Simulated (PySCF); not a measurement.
Work out the structure from these simulated measurements.

Formula: C3H7F3Si2.

| Property | Result |
| --- | --- |
| 13C NMR | chemical shifts (computed TMS as zero) by class: 135.7 (1 C), -6.7 (2 C) ppm [GIAO PBE0/pcSseg-1] |
| NMR, other nuclei | isotropic shieldings of nuclei other than C and H, by class: 255 (3 F), 360 (1 Si), 380 (1 Si) ppm [GIAO PBE0/pcSseg-1] |
| Rotational structure | rotational constants A, B, C: 2.571, 0.947, 0.924 GHz [PBE0-D3(BJ)/def2-SVP] |
| UV, strongest line | among the 10 lowest singlet transitions: S5 at 7.49 eV (165 nm, f = 0.151) [TDDFT B3LYP/def2-SVPD] |
| XPS | Si2p3/2 106.8, Si2p3/2 107.0, C1s 289.9 (×2), C1s 297.2, F1s 693.6 (×3), Si1s 1846.6, Si1s 1846.8 eV [ΔSCF SCAN, pcX-2 on the ionised atom, pcseg-1 elsewhere, spin-free X2C, 2p3/2 from a spin–orbit splitting computed afterwards within the 2p shell] |
| Triplet | lowest triplet excitation (Tamm–Dancoff): 6.19 eV [TDA B3LYP/def2-SVPD] |
| 1H NMR | chemical shifts (computed TMS as zero) by class: 5.18 (1 H), 5.03 (1 H), 5.01 (1 H), 0.62 (2 H), 0.59 (2 H) ppm [GIAO PBE0/pcSseg-1] |
| UV, first state | lowest singlet excitation: 6.39 eV (194 nm, f = 0.000) [TDDFT B3LYP/def2-SVPD] |

The electronic properties come from PySCF, for the isolated species, density fitting. Levels stand in brackets. Isolated species at its PBE0-D3(BJ)/def2-SVP geometry (one conformer only). NMR classes are plain means over equivalent atoms (diastereotopic ones count apart unless rotation or inversion swaps them), as if these changed places fast.

Problem. Give a SMILES that accounts for the data.

Solution. Numbering: `[F:1][C:2]([F:3])([F:4])[SiH:5]1[CH2:6][SiH2:7][CH2:8]1`. Its formula, C3H7F3Si2, gives 1 degree of unsaturation: 1 ring and 0 π bonds in the structure found. 3 carbons fall into 2 classes; from least to most shielded: CF3 carbon [C2] (135.7 ppm), ring sp3 carbon bound to silicon [C6/C8] (-6.7 ppm, 2 C). Hydrogen classes from least to most shielded: 1 H on an SiH silicon, Si5 (5.18 ppm), 1 H on an SiH2 silicon, Si7 (5.03 ppm), 1 H on an SiH2 silicon, Si7 (5.01 ppm), 2 H on 2 like atoms (sp3 carbon bound to silicon), C6/C8 (0.62 ppm), 2 H on 2 like atoms (sp3 carbon bound to silicon), C6/C8 (0.59 ppm). The other shieldings belong to: 255 ppm, fluorine of a CF3 group [F1/F3/F4]; 360 ppm, SiH silicon [Si5]; 380 ppm, SiH2 silicon [Si7]. The core levels belong to: Si2p3/2 106.8 eV, SiH2 silicon [Si7]; Si2p3/2 107.0 eV, SiH silicon [Si5]; C1s 289.9 eV, sp3 carbon bound to silicon [C6/C8]; C1s 297.2 eV, CF3 carbon [C2]; F1s 693.6 eV, fluorine of a CF3 group [F1/F3/F4]; Si1s 1846.6 eV, SiH2 silicon [Si7]; Si1s 1846.8 eV, SiH silicon [Si5]. One atom of each topological class was ionised and stands for its class. S1 is mainly HOMO→LUMO (weight 0.99); the largest Löwdin shares of the orbital it empties are 0.19 on each of 2 atoms of one kind (sp3 carbon bound to silicon), 0.17 on the SiH2 silicon and 0.15 on the SiH silicon, of the orbital it fills 0.20 on the SiH2 silicon, 0.17 on the SiH silicon and 0.11 on each of 2 atoms of one kind (sp3 carbon bound to silicon). By its constants the optimised geometry is an asymmetric top. Structure: `FC(F)(F)[SiH]1C[SiH2]C1`. Computed isomers that give other values at the same levels: `C=C[SiH2][SiH2]C(F)(F)F` (rotational constant A: 2.147 GHz; this holds for the one conformer computed). The assignments are read from this structure; whether some other isomer fits the data as well wasn't checked.

The values belong to the conformer `[F:1][C:2]([F:3])([F:4])[SiH:5]1[CH2:6][SiH2:7][CH2:8]1`: F1–C2–Si5–C6 -72°.

Cost: 5 timed runs behind this (inputs of 15 atoms) took 23 s to 5.1 min of wall time each (median 1.9 min), on one thread of Arm Neoverse V1 or Arm Neoverse V2. Of these: PBE0/pcSseg-1 NMR shielding, 23 s; PBE0-D3(BJ)/def2-SVP geometry optimisation (2 runs), 1.9 min each; TDDFT B3LYP/def2-SVPD, 5.1 min. The times give a sense of scale, and aren't a controlled comparison. The hosts were shared, so the times are rough.
